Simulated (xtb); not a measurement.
xtb input:

```bash
xtb mol.xyz --gfn 1 --sp --chrg 1 --uhf 0
```
mol.xyz:
```
11

C     -1.53987489     0.03915439     0.09174102
C     -0.36193975    -0.37539377    -0.77845974
C      0.96532681    -0.11600465    -0.24776119
O      1.20764649     0.42101830     0.86771278
H     -1.54887711    -0.49308341     1.04573096
H     -1.55404977     1.11655263     0.27192710
H     -2.47047873    -0.20749115    -0.41510041
H     -0.37059478     0.09573811    -1.77631676
H     -0.36563074    -1.44897971    -1.03372118
H      1.86558377    -0.37963425    -0.80217097
H      0.40180237     0.66221553     1.37482849
```

What final total energy does it print?

-14.30043 Eh (GFN1-xTB).
